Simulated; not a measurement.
The numbers below are computed, except where a source is named.
All-electron atom: Th+ in [Rn] 6d1 7s2.

Code: a radial shooting solver on a logarithmic mesh with Libxc functionals. Model: scalar-relativistic Kohn-Sham, r2SCAN, spin-polarised, spherical densities, finite nucleus; open shells are filled with parallel spins first (spin-orbit coupling, left out, can overturn this in heavy ions); meta-GGA in the generalised Kohn-Sham scheme; Fermi nuclear charge, rms radius 5.7848 fm.

Energy parts (eV):
total: -719370.76
kinetic: 837659.30
electron-nucleus: -1812647.75
Hartree: 267959.13
exchange-correlation: -12341.43

Orbitals (lengths in bohr, moments of r in powers of bohr; <r^-3> diverges for s and p1/2):
1s up: occ. 1; eigenvalue (eV) -110044.3; <r> 0.01410
1s down: occ. 1; eigenvalue (eV) -110044.3; <r> 0.01410
2s up: occ. 1; eigenvalue (eV) -20448.78; <r> 0.05922
2s down: occ. 1; eigenvalue (eV) -20448.75; <r> 0.05922
2p up: occ. 3; eigenvalue (eV) -17121.71; <r> 0.05487; <r^-3> 43300
2p down: occ. 3; eigenvalue (eV) -17121.69; <r> 0.05487; <r^-3> 43300
3s up: occ. 1; eigenvalue (eV) -5145.459; <r> 0.1526
3s down: occ. 1; eigenvalue (eV) -5145.455; <r> 0.1526
3p up: occ. 3; eigenvalue (eV) -4212.921; <r> 0.1564; <r^-3> 10440
3p down: occ. 3; eigenvalue (eV) -4212.916; <r> 0.1564; <r^-3> 10440
3d up: occ. 5; eigenvalue (eV) -3372.106; <r> 0.1423; <r^-3> 1179
3d down: occ. 5; eigenvalue (eV) -3372.090; <r> 0.1423; <r^-3> 1179
4s up: occ. 1; eigenvalue (eV) -1307.989; <r> 0.3317
4s down: occ. 1; eigenvalue (eV) -1307.974; <r> 0.3317
4p up: occ. 3; eigenvalue (eV) -1001.909; <r> 0.3561; <r^-3> 2707
4p down: occ. 3; eigenvalue (eV) -1001.897; <r> 0.3561; <r^-3> 2707
4d up: occ. 5; eigenvalue (eV) -682.0974; <r> 0.3705; <r^-3> 277.7
4d down: occ. 5; eigenvalue (eV) -682.0812; <r> 0.3705; <r^-3> 277.7
4f up: occ. 7; eigenvalue (eV) -340.2725; <r> 0.3704; <r^-3> 61.05
4f down: occ. 7; eigenvalue (eV) -340.2526; <r> 0.3704; <r^-3> 61.05
5s up: occ. 1; eigenvalue (eV) -295.1040; <r> 0.6992
5s down: occ. 1; eigenvalue (eV) -295.0339; <r> 0.6993
5p up: occ. 3; eigenvalue (eV) -201.9755; <r> 0.7854; <r^-3> 613.4
5p down: occ. 3; eigenvalue (eV) -201.9132; <r> 0.7855; <r^-3> 613.2
5d up: occ. 5; eigenvalue (eV) -100.2542; <r> 0.9288; <r^-3> 50.91
5d down: occ. 5; eigenvalue (eV) -100.2083; <r> 0.9289; <r^-3> 50.88
6s up: occ. 1; eigenvalue (eV) -54.4707; <r> 1.544
6s down: occ. 1; eigenvalue (eV) -54.3117; <r> 1.536
6p up: occ. 3; eigenvalue (eV) -31.5920; <r> 1.873; <r^-3> 102.8
6p down: occ. 3; eigenvalue (eV) -31.1018; <r> 1.858; <r^-3> 105.6
6d up: occ. 1; eigenvalue (eV) -9.7854; <r> 2.837; <r^-3> 4.863
6d down: occ. 0; eigenvalue (eV) -8.9684; <r> 2.883; <r^-3> 4.841
7s up: occ. 1; eigenvalue (eV) -10.3563; <r> 3.698
7s down: occ. 1; eigenvalue (eV) -9.8510; <r> 3.809

The highest occupied level is 6d up at -9.785 eV. For comparison, the ionisation energy in NIST's Atomic Spectra Database is 12.1 eV (measured). In exact Kohn-Sham theory the highest level is minus the ionisation energy, but local and semilocal functionals leave it too shallow, through self-interaction and a potential that decays too fast; potentials with the right tail come closer.

Time and hardware: the calculation behind this took 0.22 s on one thread (processor not recorded).
